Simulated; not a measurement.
System: C3H8O2, charge 0, singlet. C3H8O2 (dimethoxymethane, SMILES COCOC).
B3LYP-D3(BJ)/def2-TZVP local minimum from the program, the gauche-anti conformer (the lowest conformer is gauche-gauche; all values below are for gauche-anti):
```xyz
13

C      1.8674     0.7502     0.2176
O      1.2912    -0.5487     0.1998
C     -0.0667    -0.5634     0.4495
O     -0.7616     0.0474    -0.6175
C     -2.1498     0.1344    -0.3802
H      1.6532     1.2567     1.1667
H      1.4942     1.3614    -0.6062
H      2.9426     0.6172     0.1167
H     -0.3599    -1.6156     0.5437
H     -0.3055    -0.0277     1.3868
H     -2.5951     0.6234    -1.2444
H     -2.6023    -0.8585    -0.2612
H     -2.3693     0.7262     0.5181
```
Charge 0, spin multiplicity 1.

Atomisation energy term by term, kcal/mol (programs: the program). UHF or UKS for unpaired electrons; spin-orbit terms are left out. Correlated methods leave the cores frozen. Rows without X2C or -DK are non-relativistic. CBS(X,Y): correlation extrapolated as X^-3, Hartree-Fock from the larger set. A bracket is a step between two methods taken in the basis named. '+ core + X2C': CCSD(T) terms for core correlation (cc-pwCVTZ) and scalar relativity (cc-pVTZ-DK). Where a partner has so few electrons that a lower coupled-cluster level is exact, that level stands in.

```tsv
term	basis	kcal/mol
Hartree-Fock	cc-pVQZ	853.57
CCSD correlation	CBS(cc-pVTZ,cc-pVQZ)	312.93
(T)	CBS(cc-pVTZ,cc-pVQZ)	19.06
CCSDT(Q) - CCSD(T)	cc-pVDZ	0.85
core correlation	cc-pwCVTZ	3.80
scalar relativity	X2C, cc-pVTZ-DK	-1.10
minus zero-point energy	B3LYP-D3(BJ)/def2-TZVP, harmonic	-70.73
sum: D0		1118.4
```
